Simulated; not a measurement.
Au(CO)(SH) (CHAuOS). Total charge 0; singlet. Geometry PBE-D4/def2-TZVP; atoms count from 1.

```csv
atom,x (Å),y (Å),z (Å)
Au1,-0.215,-0.057,0.132
C2,1.000,-1.409,0.726
O3,1.742,-2.210,1.069
S4,-1.695,1.528,-0.541
H5,-0.832,2.148,-1.385
```

In the def2 sets Au takes a core potential; there is no spin–orbit coupling.

(1) Estimate the Mulliken populations from the PBE0/def2-TZVP orbitals of the program.

(2) And the Mayer bond orders between bonded heavy atoms (over 0.3)?

Answers

(1) 
| atom | charge (e) | d electrons |
| --- | --- | --- |
| Au1 | 0.31 | 9.35 |
| C2 | 0.04 | – |
| O3 | -0.03 | – |
| S4 | -0.48 | – |
| H5 | 0.17 | – |
Mulliken values and Mayer orders depend strongly on the basis.

(2) Au1–C2 1.04 (1.91 Å); Au1–S4 1.03 (2.27 Å); C2–O3 2.38 (1.15 Å).
